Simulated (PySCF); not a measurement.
NICS in isomers of C5H6O2.

Definitions: NICS(0) = −σiso at the ring centroid; NICS(1) = −σiso and NICS(1)zz = −σzz at ±1 Å along the ring normal z. Level: GIAO B97-2/pcSseg-2 (PySCF, non-relativistic, gas phase) on the PBE0-D3(BJ)/def2-TZVP geometries, one conformer each. Atom numbers follow the mapped SMILES.

Question: Order these rings by mean NICS(1)zz, lowest (most negative) first (ppm).
A. ring C3–C4–C5–O6–C7 in `[CH3:1][O:2][c:3]1[cH:4][cH:5][o:6][cH:7]1`
B. ring C3–C4–C5–C6–O7 in `[CH3:1][O:2][c:3]1[cH:4][cH:5][cH:6][o:7]1`
C. ring C3–C4–C5–C6–O7 in `[OH:1][CH2:2][c:3]1[cH:4][cH:5][cH:6][o:7]1`

Answer: C (-26.1), A (-24.6), B (-23.2).

| SMILES | ring | NICS(0) | NICS(1) | NICS(1)zz | HOMA | rms pucker (Å) | ring atoms with four or more neighbours |
| --- | --- | --- | --- | --- | --- | --- | --- |
| OCc1ccco1 | 5-membered ring with O; formal bonds all aromatic | -11.3 | -8.9 | -26.1 | 0.28 | 0.00 | 0 |
| COc1ccoc1 | 5-membered ring with O; formal bonds all aromatic | -12.7 | -8.6 | -24.6 | 0.32 | 0.00 | 0 |
| COc1ccco1 | 5-membered ring with O; formal bonds all aromatic | -11.6 | -7.9 | -23.2 | 0.24 | 0.00 | 0 |

NICS(0) gives another order. The isotropic NICS(1) gives the same order. HOMA uses Krygowski's 1993 parameters. NICS(1) and NICS(1)zz are means over the two faces.

Cost: 3 timed runs behind this (B97-2/pcSseg-2 NMR shielding; inputs of 13 atoms) took 34 to 88 s of wall time each, on one thread of various Arm Neoverse and Intel Xeon processors. The hosts were shared with other jobs.
